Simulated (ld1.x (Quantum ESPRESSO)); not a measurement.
**Scattering properties, PAW potential for Ca**

Ca, PAW, made with ld1.x (Quantum ESPRESSO) 7.5 (PBE, scalar-relativistic). Core [Ne], reference 3s2 3p6 3d1 4s1 4p0. Waves: 3s (bound): rcut 1.55, rcutus 1.70 bohr; 4s (bound): rcut 1.55, rcutus 1.70 bohr; 3p (bound): rcut 1.75, rcutus 1.85 bohr; 4p (bound, empty): rcut 1.75, rcutus 1.85 bohr; 3d (bound): rcut 2.65, rcutus 3.55 bohr; 3d channel at 3.55 Ry: rcut 2.65, rcutus 3.55 bohr. Local part: all-electron potential smoothed inside 1.75 bohr (lloc = -1). Core correction: a·sin(br)/r model core, default radius (ld1.x builds one for every PAW set, though the input has nlcc=.false.). Augmentation charge: BESSEL, radius 1.45 bohr.

The phase is arctan(r·u′/u) with u = r·R(r), unwrapped; energies in Ry, scanned from -5 to 5 Ry. A pole is an energy at which the radial function vanishes at the test radius. The pseudo phase is shifted by a multiple of π to meet the all-electron one at the reference energy, and phase errors are pseudo minus all-electron; the curves can meet again beyond the range given. Levels narrower than the energy grid can be missing from the lists of poles.

Problem. For each channel, where are the poles, and over which energies does the pseudopotential scatter like the atom?

Solution.

```csv
channel,radius (bohr),reference energy (Ry),"poles, all-electron","poles, pseudo",unbroken range about the reference energy with phases within 0.05 rad,phase error 1 Ry above the reference energy (rad)
s,3.85,-0.24,"0.59, 4.31","0.59, 4.37",the whole range,+0.000
p,3.85,-0.09,"-1.89, 1.14, 4.91","-1.89, 1.14, 4.43",below 2.4,-0.001
d,3.85,-0.06,"0.12, 2.14","0.15, 2.50",below 0.1,+1.307
```

The ghost test of this file was not conclusive. Its overlap operator is not positive definite in a basis up to 400 Ry (lowest eigenvalue s -0.17), so the file is unfit for use: the generalised eigenproblem breaks down once the basis is large enough, and its test numbers describe a broken file.

Phases in the s channel:

| E (Ry) | all-electron | pseudo |
| --- | --- | --- |
| -5.00 | 1.449 | 1.449 |
| -4.74 | 1.445 | 1.445 |
| -4.48 | 1.441 | 1.441 |
| -4.22 | 1.437 | 1.437 |
| -3.96 | 1.431 | 1.431 |
| -3.70 | 1.426 | 1.426 |
| -3.44 | 1.418 | 1.418 |
| -3.18 | 1.417 | 1.417 |
| -2.92 | 1.406 | 1.406 |
| -2.66 | 1.396 | 1.396 |
| -2.40 | 1.384 | 1.384 |
| -2.14 | 1.370 | 1.370 |
| -1.88 | 1.352 | 1.352 |
| -1.62 | 1.328 | 1.328 |
| -1.36 | 1.294 | 1.294 |
| -1.10 | 1.243 | 1.243 |
| -0.84 | 1.151 | 1.151 |
| -0.58 | 0.940 | 0.941 |
| -0.32 | 0.185 | 0.185 |
| -0.06 | -1.028 | -1.028 |
| 0.20 | -1.389 | -1.389 |
| 0.46 | -1.526 | -1.526 |
| 0.72 | -1.606 | -1.606 |
| 0.98 | -1.669 | -1.669 |
| 1.24 | -1.734 | -1.733 |
| 1.50 | -1.819 | -1.817 |
| 1.76 | -1.966 | -1.962 |
| 2.02 | -2.345 | -2.326 |
| 2.28 | -3.467 | -3.420 |
| 2.54 | -4.209 | -4.191 |
| 2.80 | -4.438 | -4.429 |
| 3.06 | -4.541 | -4.535 |
| 3.32 | -4.600 | -4.595 |
| 3.58 | -4.640 | -4.636 |
| 3.84 | -4.670 | -4.666 |
| 4.10 | -4.695 | -4.690 |
| 4.36 | -4.716 | -4.712 |
| 4.62 | -4.736 | -4.731 |
| 4.88 | -4.756 | -4.750 |

Timing: the run behind this took 1.1 s on one thread (processor not recorded).
